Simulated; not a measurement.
Consider the substitution at a C–Si bond: `C[SiH2]S[SiH2]F` + `OB(F)F` → `COB(F)F` + `F[SiH2]S[SiH3]`.

Computed with an electronic-structure code on PBE0-D4/def2-TZVP structures; ΔE is electronic, products minus reactants. CBS: MP2 limit from def2 TZ/QZ plus the TZ coupled-cluster correction, frozen cores. This one scheme is used for every species. Functionals use def2-TZVPP. B3LYP here is the variant with VWN-RPA as its local correlation; programs differ in this. Each species was taken in one conformer, which may not be the lowest.

`C[SiH2]S[SiH2]F`:

Z-matrix (Å, degrees):
```
C
Si 1 1.860
H 1 1.092 2 110.6
H 1 1.093 2 110.3 3 120.1
H 1 1.092 2 110.4 3 -119.9
S 2 2.156 1 111.5 3 58.5
H 2 1.485 1 111.6 3 -58.5
H 2 1.487 1 110.9 3 179.1
Si 6 2.109 2 98.6 1 81.3
F 9 1.602 6 111.2 2 -63.4
H 9 1.479 6 107.2 2 178.5
H 9 1.480 6 111.6 2 54.8
```

`OB(F)F`:

Z-matrix (Å, degrees):
```
B
O 1 1.345
F 1 1.327 2 122.2
F 1 1.317 2 119.5 3 -180.0
H 2 0.960 1 113.5 3 -0.0
```

`COB(F)F`:

Z-matrix (Å, degrees):
```
C
O 1 1.417
H 1 1.091 2 111.8
H 1 1.091 2 108.6 3 120.8
H 1 1.091 2 108.6 3 -120.8
B 2 1.338 1 122.7 3 0.0
F 6 1.328 2 123.0 1 -0.0
F 6 1.321 2 119.2 1 180.0
```

`F[SiH2]S[SiH3]`:

Cartesian coordinates in Å:
```
F -1.721 -1.345 -0.571
Si -0.460 -0.752 -1.355
S 1.257 -0.706 -0.122
Si 0.580 0.717 1.336
H -0.144 -1.652 -2.484
H -0.843 0.608 -1.795
H 1.791 1.392 1.862
H -0.136 0.037 2.442
H -0.324 1.700 0.687
```

```csv
level,ΔE (kJ/mol),difference from CCSD(T)/CBS
PBE-D4,103.5,-1.5
r2SCAN-D4,105.3,0.3
B3LYP-D4,98.1,-6.9
r2SCANh-D4,105.8,0.8
BHLYP-D4,98.1,-6.9
r2SCANh,104.7,-0.3
r2SCAN0,105.2,0.2
MP2/def2-SVP,98.4,-6.6
CCSD(T)/def2-TZVPP,102.1,-2.9
MP2/def2-QZVPP,112.0,7.0
CCSD(T)/CBS,105.0,0
```

Largest T1 diagnostic among the species: 0.012.

The D4 term adds +4.9 kJ/mol with B3LYP and +2.9 kJ/mol with PBE0; it sums over pairs of atoms, weighted by their polarisabilities, and B3LYP, whose exchange is more repulsive, gets the larger term. Leaving LDA and LC-ωPBE aside and taking each functional with its dispersion term where it has one, the values, not all of them listed here, spread over 10.2 kJ/mol, from BLYP-D4 to PBE-QIDH. In def2-TZVPP, CCSD(T) changes the Hartree–Fock value by +15.9 kJ/mol (the triples alone add +1.6 kJ/mol) and MP2 changes it by +24.3 kJ/mol.

CCSD(T)/CBS has its own doubt, a few kJ/mol and more with outer-core shells, so smaller differences from it don't rank the levels.

Wall times of runs on species here (5 to 12 atoms): BLYP-D4/def2-TZVPP single point (4 runs), 0.7 to 3.3 s each on 2 to 4 threads; BHLYP-D4/def2-TZVPP single point (4 runs), 0.8 to 11 s each on 2 to 4 threads; CCSD(T)/def2-SVP single point (4 runs), 0.7 to 5.5 s each on 2 to 4 threads; r2SCANh-D4/def2-TZVPP single point (4 runs), 1.2 to 9.5 s each on 2 to 4 threads; CCSD(T)/def2-QZVPP single point (2 runs), 13 to 68 s each on 2 to 4 threads, plus one NVIDIA H100 GPU for one of the runs; PBE0-D4/def2-TZVP vibrational analysis (4 runs), 20 s to 8.5 min each on 2 to 4 threads. The processor was Intel Xeon Platinum 8259CL (where recorded). Some hosts and some GPUs were shared, so the times are rough. The program was a development build.
